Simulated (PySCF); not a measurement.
Electrostatic solvation of a mixed set.

All values: CAM-B3LYP/def2-SVPD (PySCF, non-relativistic), each on one gas-phase PBE0-D3(BJ)/def2-SVP geometry that isn't relaxed in the solvent. The solvent is an IEF-PCM continuum (Bondi radii, 1.10 Å for H, scaled by 1.2). The model holds no explicit solvent molecules, cavitation or dispersion.

Question: Order them by E(solvent) − E(gas) in chloroform (ε = 4.711), most negative first (kJ/mol).
A. `[CH3:1][AlH2-:2][S@+:3]([CH3:4])[CH2:5][F:6]` with C1–Al2–S3–C4 -91°, Al2–S3–C5–F6 51°
B. `O=[N+]([O-])c1ccc(F)cc1`
C. `CC#CCC#[O+]`
D. `[CH3:1][S:2](=[O:3])(=[O:4])[c:5]1[cH:6][n:7][s:8][cH:9]1` with C1–S2–C5–C6 84°

Answer: C (-199.9), D (-37.1), A (-26.1), B (-19.3).

```json
{"SMILES": "CC#CCC#[O+]", "charge": "1", "ΔE (kJ/mol)": "-199.9", "polarisation term (kJ/mol)": "-204.3", "HOMO shift (eV)": "+3.41", "dipole gas (D)": "–", "dipole solvent (D)": "–", "atoms": "11", "lowest singlet, gas (eV)": "4.05", "lowest singlet, solvent (eV)": "4.45"}
{"SMILES": "CS(=O)(=O)c1cnsc1", "charge": "0", "ΔE (kJ/mol)": "-37.1", "polarisation term (kJ/mol)": "-42.2", "HOMO shift (eV)": "+0.19", "dipole gas (D)": "4.09", "dipole solvent (D)": "5.02", "atoms": "14", "lowest singlet, gas (eV)": "5.64", "lowest singlet, solvent (eV)": "5.66"}
{"SMILES": "[CH3][AlH2-][S@+](C)CF", "charge": "0", "ΔE (kJ/mol)": "-26.1", "polarisation term (kJ/mol)": "-29.6", "HOMO shift (eV)": "-0.17", "dipole gas (D)": "4.66", "dipole solvent (D)": "5.61", "atoms": "16", "lowest singlet, gas (eV)": "6.44", "lowest singlet, solvent (eV)": "6.54"}
{"SMILES": "O=[N+]([O-])c1ccc(F)cc1", "charge": "0", "ΔE (kJ/mol)": "-19.3", "polarisation term (kJ/mol)": "-21.6", "HOMO shift (eV)": "+0.23", "dipole gas (D)": "3.24", "dipole solvent (D)": "3.93", "atoms": "14", "lowest singlet, gas (eV)": "4.10", "lowest singlet, solvent (eV)": "4.18"}
```

The ion comes first with 199.9 kJ/mol, the neutral species gain 37.1 at most. The polarisation term is half the interaction of the solute with the induced surface charges. No dipole is given for ions, as it depends on the origin. Singlets are vertical TDDFT energies (frozen core, non-equilibrium response), the lowest in each medium.

Cost: 8 timed runs behind this (TDDFT CAM-B3LYP/def2-SVPD; inputs of 11 to 16 atoms) took 15 s to 2.5 min of wall time each (median 48 s), on one thread of Arm Neoverse V1 or Intel Xeon Platinum 8375C (where recorded). Some hosts were shared with other jobs, which can slow a run.
